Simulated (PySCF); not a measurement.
Computed properties of CI3, SMILES I[C+](I)I, charge +1

CI3, SMILES I[C+](I)I, charge +1. Geometry optimised at PBE0-D3(BJ)/def2-SVP. The def2 effective core potentials stand for the cores of I; spin–orbit coupling is left out. One conformer was computed; it need not be the lowest. All values are computed for the isolated molecule unless a solvent is named; none is compared with measurement here.

**Structure.** The optimised structure has D3h symmetry. All 6 harmonic modes at PBE0-D3(BJ)/def2-SVP (PySCF) are real, so it is a minimum. With heavy atoms numbered as in [C+:1]([I:2])([I:3])[I:4], the shortest bond between them is C1–I2 at 2.031 Å and the longest C1–I4 at 2.031 Å.

**Vibrations.** The strongest infrared lines (harmonic, unscaled, degenerate partners summed) lie at 775 cm⁻¹ (371 km/mol, C 95 %), 368 cm⁻¹ (12 km/mol, C 97 %). The softest mode is at 125 cm⁻¹ and the zero-point energy is 3.4 kcal/mol.

**Electronic structure.** B3LYP/def2-TZVP (PySCF) places the frontier levels at -12.08 and -9.10 eV, a gap of 2.98 eV and a mean polarisability of 106.7 bohr³. PBE/def2-TZVP (PySCF) at the same geometry gives -11.18 and -9.57 eV, so its gap is 1.37 eV narrower. An orbital gap is neither the optical nor the fundamental gap.

**Excitations.** TDA-CAM-B3LYP/def2-SVPD (PySCF) has S1 at 2.10 eV (592 nm, f = 0.000, dark); the most intense of the 10 singlets computed lies at 3.63 eV (f = 0.39). Strengths of degenerate partners are summed. T1 (TDA) is at 1.89 eV, 0.21 eV under S1. TDA-PBE/def2-SVPD (PySCF) puts S1 at 1.70 eV.
